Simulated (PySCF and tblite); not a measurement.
The numbers below are computed, except where a source is named.
System: (Me)3Ti-NH-SiH3, with the starting minimum (Å):

```
 1 Ti    0.090    0.185    0.363
 2 C     2.138   -0.075    0.132
 3 C    -0.664   -1.491    1.329
 4 C    -0.164    1.780    1.663
 5 N    -0.812    0.603   -1.245
 6 Si   -0.931   -0.468   -2.569
 7 H     2.355   -1.078   -0.271
 8 H     2.684    0.030    1.083
 9 H     2.551    0.663   -0.575
10 H    -0.525   -2.389    0.707
11 H    -1.744   -1.387    1.525
12 H    -0.165   -1.672    2.296
13 H     0.327    1.582    2.626
14 H     0.270    2.704    1.250
15 H    -1.231    1.968    1.864
16 H    -1.351    1.469   -1.318
17 H    -0.575    0.177   -3.851
18 H     0.028   -1.564   -2.258
19 H    -2.290   -1.028   -2.758
```

For the rotation about the Ti1–N5 bond (torsion C2–Ti1–N5–Si6 from 65° to 186°, rising): electronic barrier 1.92 kcal/mol, zero-point change -0.28 kcal/mol, thermal and entropy terms at 400 K a further 0.55 kcal/mol (symmetry numbers apart). The minimum is C1, the saddle C1. The path came from a restrained scan, a climbing-image band and a saddle search at GFN2-xTB; energies are B3LYP/pcSseg-1 (pcSseg-2 on Ti) + D3(BJ)//GFN2-xTB, thermal terms GFN2-xTB. Rate constants are transition-state-theory values, counting equivalent paths, without tunnelling. Programs: tblite and PySCF.

Problem. How many equivalent paths lead out of the minimum?

Solution. 1: the symmetry number of the minimum is 1, that of the saddle displaced along its mode 1.

Problem. Work out the rate at 400 K.

Solution. ΔG‡ = 2.19 kcal/mol; k_B T/h = 8.3×10¹² s⁻¹; exp(−ΔG‡/RT) = 0.064; times 1 gives k = 5.3×10¹¹ s⁻¹. Wigner's tunnelling factor for the 146i cm⁻¹ mode would be 1.01.

The barrier is low, and the GFN2-xTB saddle may lie off the DFT one, so take it as rough.

The run behind this (19 atoms in its input) took 2.8 min (wall time) on one thread of Arm Neoverse V1, with a peak memory of 1.1 GiB. The host was shared, so the time is rough.
